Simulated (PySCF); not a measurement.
Species: Tc(CHO)(CO)5, C₆HO₆Tc (singlet state).
Bonds: Tc1–C2, Tc1–C5, Tc1–C7, Tc1–C9, Tc1–C11, Tc1–C13, C2–O3, C5–O6, C7–O8, C9–O10, C11–O12, C13–O14. Hydrogens: H4 on C2.

The calculation used PySCF 2.14.0, PBE0-D3(BJ)/def2-SVP geometry optimisation, gas phase, def2 core potentials past Kr.

Question: List the bond lengths and angles at this level.

Answer: 
| bond | length (Å) |
| --- | --- |
| Tc1–C2 | 2.206 |
| Tc1–C5 | 1.982 |
| Tc1–C7, Tc1–C11, Tc1–C13 | 1.984 |
| Tc1–C9 | 1.999 |
| C2–O3 | 1.202 |
| C2–H4 | 1.129 |
| C5–O6 | 1.142 |
| C7–O8 and 3 like bonds | 1.138 |

Bonds in one row agree within 0.01 Å and their mean is given. A selection of angles:
| angle | degrees |
| --- | --- |
| C2–Tc1–C5 | 177.9 |
| C2–Tc1–C7 | 89.3 |
| C2–Tc1–C9 | 84.7 |
| C2–Tc1–C13 | 84.1 |
| C5–Tc1–C7 | 92.7 |
| C5–Tc1–C11 | 95.6 |
| C7–Tc1–C9 | 174.0 |
| C7–Tc1–C11 | 90.1 |
| C11–Tc1–C13 | 168.8 |
| Tc1–C2–O3 | 124.8 |
| Tc1–C2–H4 | 117.2 |
| O3–C2–H4 | 118.0 |
| Tc1–C5–O6 | 179.6 |
| Tc1–C7–O8 | 178.4 |
| Tc1–C9–O10 | 178.7 |

The C–O distances run from 1.135 Å (C9–O10) to 1.202 Å (C2–O3), a spread of 0.067 Å. The C–Tc distances run from 1.981 Å (Tc1–C7) to 2.206 Å (Tc1–C2), a spread of 0.225 Å. Tc1 (technetium bonded to 6 C) is distorted octahedral (the three widest angles are 177.9°, 174.0° and 168.8°, the others run from 84.1° to 95.6°).

Point group: near Cs, missed by 0.10 Å at most; the miss may be what the optimiser left on a soft mode. No frequency check.

Timing: the PBE0-D3(BJ)/def2-SVP geometry optimisation behind this (14 atoms in its input) took 6.7 min on one thread of Arm Neoverse V1, with a peak memory of 1.2 GiB. The host was shared with other jobs.
